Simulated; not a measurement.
The numbers below are computed, except where a source is named.
Species: Fl I. Configuration: [Rn] 5f14 6d10 7s2 7p1 7d1 (a chosen configuration; the ground configuration is not known). Level of theory: scalar-relativistic Kohn-Sham, XLYP, spin-polarised, spherical densities, point nucleus; open shells are filled with parallel spins first (spin-orbit coupling, left out, can overturn this in heavy ions) (a radial shooting solver on a logarithmic mesh with Libxc functionals).

Local quantities along the radius. ELF = 1/(1 + alpha^2) is the electron localisation function; alpha = (tau - tau_W)/tau_unif compares the Pauli kinetic energy density with that of the uniform gas (summed over spins). tau is taken from the large components.

```
   r/bohr * ELF (the largest magnitude, 1, reaches the edge; | marks zero)
 0.000626 |                                                      *
0.0008972 |                                                      *
 0.001276 |                                                      *
 0.001814 |                                                      *
   0.0026 |                                                      *
 0.003697 |                                                     *
 0.005257 |                                                   *
 0.007535 |                                        *
  0.01071 |                     *
  0.01523 |                   *
  0.02166 |                                   *
  0.03105 |                                        *
  0.04415 |                         *
  0.06277 |                      *
  0.08998 |                                     *
   0.1279 |                      *
   0.1819 |                             *
   0.2607 |                                  *
   0.3708 |                *
   0.5272 |                                   *
   0.7556 |                        *
    1.074 |                            *
    1.528 |                             *
     2.19 |                        *
    3.114 |             *
    4.427 |    *
    6.346 | *
    9.023 |   *
    12.83 | *
    18.39 *
    26.15 *
```

On this mesh the ELF has minima near r = 0.013, 0.053, 0.15, 0.37, 0.90 bohr, which separate the shells, and maxima near 0.031 (0.75), 0.090 (0.69), 0.22 (0.69), 0.53 (0.65), 1.3 (0.57).

Cost: the calculation behind this took 0.45 s of wall time on one thread of Arm Neoverse V2. The host was shared, so the time is rough.
